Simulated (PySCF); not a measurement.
Isomers of C4H12SSi, from PBE0-D3(BJ)/def2-SVP geometry optimisation, gas phase in PySCF. One conformer each, no zero-point energy, no frequencies.

Question: Which is lowest in electronic energy at this level?
A. `[CH3:1][CH:2]([CH3:3])[CH2:4][S:5][SiH3:6]` with C1–C2–C4–S5 63°, C2–C4–S5–Si6 -103°: A = 4063, B = 1159, C = 1038 MHz, dipole 1.58 D
B. Me3Si(SMe) (`CS[Si](C)(C)C`): A = 2684, B = 1583, C = 1470 MHz, dipole 1.78 D
C. `[CH3:1][CH2:2][CH2:3][SiH2:4][S:5][CH3:6]` with C1–C2–C3–Si4 180°, C2–C3–Si4–S5 180°, C3–Si4–S5–C6 179°: A = 8409, B = 776.8, C = 730.1 MHz, dipole 0.95 D

Answer: B. That is Me3Si(SMe) (`CS[Si](C)(C)C`), 21.9 kcal/mol below the next.

| SMILES | mapped SMILES | E (Eh) | relative (kcal/mol) | relative (kJ/mol) | dipole (D) |
| --- | --- | --- | --- | --- | --- |
| CS[Si](C)(C)C | [CH3:1][S:2][Si:3]([CH3:4])([CH3:5])[CH3:6] | -846.62185 | 0.0 | 0.0 | 1.78 |
| CCC[SiH2]SC | [CH3:1][CH2:2][CH2:3][SiH2:4][S:5][CH3:6] | -846.58698 | 21.9 | 91.6 | 0.95 |
| CC(C)CS[SiH3] | [CH3:1][CH:2]([CH3:3])[CH2:4][S:5][SiH3:6] | -846.57920 | 26.8 | 112.0 | 1.58 |

As drawn, the lowest has an Si–C bond, which the highest lacks.

Cost: 3 timed runs behind this (PBE0-D3(BJ)/def2-SVP geometry optimisation; inputs of 18 atoms) took 55 s to 2 min of wall time each, on one thread of Intel Xeon Platinum 8559C (where recorded). Some hosts were shared with other jobs.
